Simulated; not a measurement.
Spin states of [TaF4]−, started tetrahedral. Each multiplicity (1, 3) was relaxed separately from this start (or a copy with other small noise):

```xyz
5

Ta     0.0024     0.0026     0.0016
F     -0.0032     0.0252     2.2638
F      2.1702    -0.0271    -0.7583
F     -1.0712     1.8250    -0.7345
F     -1.0982    -1.8257    -0.7727
```

Charge -1. Energies are electronic, without zero-point terms. Only these multiplicities were tried. The multiplicity alone is fixed; the spatial state is the one that the search reached.

### Question
Which multiplicity is lowest with PBE0/def2-TZVPD with def2 ECPs (unrestricted), and by how much?

### Answer
Singlet < triplet. The singlet lies lowest; the triplet follows 20.9 kcal/mol above it.

```csv
state,ΔE (kcal/mol),<S²>,point group,bonding,Hessian
singlet,0.0,0.00,D4h,"same bonds, square planar",minimum
triplet,20.9,2.00,D2h,"same bonds, square planar",minimum
```

- singlet: distances Ta1–F2 1.909 Å, Ta1–F3 1.909 Å, Ta1–F4 1.909 Å, Ta1–F5 1.909 Å; angles at Ta1 90, 90, 90, 90, 180, 180°.
- triplet: distances Ta1–F2 1.959 Å, Ta1–F3 1.960 Å, Ta1–F4 1.960 Å, Ta1–F5 1.959 Å; angles at Ta1 85, 85, 95, 95, 180, 180°.

Spin–orbit coupling is left out, which matters for heavy atoms.
